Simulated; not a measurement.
Reactions of BFGeH₅NO, SMILES `N[BH][GeH]([OH])[F]`.

Isolated molecules relaxed with PBE0-D4/def2-TZVP; ΔE leaves out vibrations. CCSD(T)/CBS is the MP2 limit (def2-TZVPP, def2-QZVPP) plus CCSD(T) − MP2 in def2-TZVPP, frozen cores. This one scheme is used for every species. For Ge outer-core shells are correlated without core-valence functions, which leaves a few kJ/mol of doubt a bond. Scalar relativity is left out up to krypton. Each species was taken in one conformer, which may not be the lowest.

(1) Order these by ΔE at CCSD(T)/CBS, lowest first. (An estimate is asked.)
A. `N[BH][GeH]([OH])[F]` + H–F → `[OH][GeH]([F])[F]` + `BN`
B. `N[BH][GeH]([OH])[F]` + `N=CO` → `N=COBN` + `[OH][GeH2][F]`
C. `N[BH][GeH]([OH])[F]` + H₂ → `[OH][GeH2][F]` + `BN`
D. `N[BH][GeH]([OH])[F]` + `[SiH3][Al]1[CH2][O]1` → `N[BH][Al]1[CH2][O]1` + `[OH][GeH]([F])[SiH3]`
E. `N[BH][GeH]([OH])[F]` + `Cl[SiH2][S][GeH3]` → `[OH][GeH]([F])[SiH2]Cl` + `NB[S][GeH3]`
F. `N[BH][GeH]([OH])[F]` + `[CH3][AlH][S][SiH3]` → `[CH3][AlH][BH]N` + `[OH][GeH]([F])[S][SiH3]`
G. `N[BH][GeH]([OH])[F]` + `N[SiH2]N` → `[NH2][GeH]([OH])[F]` + `NB[SiH2]N`
H. `N[BH][GeH]([OH])[F]` + `NCS` → `NBC(N)S` + `[OH][GeH2][F]`

Largest T1 diagnostic: 0.017, for `[SiH3][Al]1[CH2][O]1`.

Answers

(1) B (-93.4 kJ/mol), A (-64.6 kJ/mol), C (-10.4 kJ/mol), E (+0.9 kJ/mol), H (+9.1 kJ/mol), D (+25.8 kJ/mol), G (+71.1 kJ/mol), F (+115.4 kJ/mol).

Wall times of runs on species here (2 to 12 atoms): PBE0-D4/def2-TZVPP single point (22 runs), 0.05 to 6 s each on 2 to 4 threads; CCSD(T)/def2-TZVPP single point (22 runs), 0.1 s to 12 min each on 2 to 4 threads, plus one NVIDIA H100 GPU for 3 of the runs. They ran on various AMD EPYC, Arm Neoverse and Intel Xeon processors (where recorded). Some hosts and some GPUs were shared, so the times are rough. The program was a development build.
